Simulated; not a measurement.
Geometry (Å), basis cc-pVQZ:
```xyz
9

C     -0.41243     1.13172     0.09550
C     -1.17432    -0.26707    -0.02011
C      0.23744    -0.10854    -0.10731
O      1.36601    -0.64794     0.00405
H     -0.24099     1.64341     1.03951
H     -0.60514     1.78075    -0.75352
H     -1.76007    -0.34684    -0.93085
H     -1.57584    -0.80209     0.83718
H      1.34983    -1.62838    -0.03318
```

Output of a run of the program:

```
WARN dft: RAYON_NUM_THREADS=4 ignored (pool sized by the plan → 4); use --threads N
Functional definition: HF
integrals: 0.46 GiB planned
392 factors; integrals over basis functions are off by at most 3.7e0 eV
mean field: 1.11 GiB planned
mean field evaluation 1: about -5196.2839 eV, gradient 4.6e1 eV
mean field evaluation 2: about -5199.9593 eV, gradient 2.1e1 eV
mean field evaluation 4: about -5200.7509 eV, gradient 1.7e0 eV
mean field evaluation 8: about -5200.7588 eV, gradient 1.3e-6 eV
mean field -5200.75876862 eV, -191.1243595460 hartree, gradient 1.3e-6 eV, S^2 0.000000; 0 other end points of the search recorded, 0 dependent functions left out
4 core orbitals not correlated
803 factors; their error is unknown
reference -5200.75876862 eV, -191.1243595460 hartree; 11, 11 occupied and 355, 355 virtual orbitals, 803 factors
second order -20.36685034 eV of doubles, -0.00000000 eV of singles
Total energy: -5221.12561897 eV, -191.8728274910 hartree
```

Question: Write an input that produces this run.

Answer: One answer among several that fit: 
```yaml
crystal:
  periodic: [false, false, false]
  atoms:
    - {symbol: C, position_ang: [-0.41242515, 1.13172067, 0.09549684]}
    - {symbol: C, position_ang: [-1.17432082, -0.26707102, -0.02010710]}
    - {symbol: C, position_ang: [0.23743747, -0.10853685, -0.10731364]}
    - {symbol: O, position_ang: [1.36600834, -0.64794088, 0.00404908]}
    - {symbol: H, position_ang: [-0.24098977, 1.64340885, 1.03950987]}
    - {symbol: H, position_ang: [-0.60514458, 1.78075226, -0.75351799]}
    - {symbol: H, position_ang: [-1.76007099, -0.34683833, -0.93084648]}
    - {symbol: H, position_ang: [-1.57583831, -0.80209227, 0.83718457]}
    - {symbol: H, position_ang: [1.34982802, -1.62838038, -0.03317929]}
basis:
  gaussian:
    orbitals: cc-pVQZ
    fitting: {mean_field: def2-universal-jkfit, correlation: cc-pVQZ-RIFIT.json}
total_charge: 1
magnetization: {spin_polarized: false}
correlation: {method: mp2, electrons: outside_noble_gas}
``` A basis named .json is the Basis Set Exchange file of that set.

Keys are those of the program.
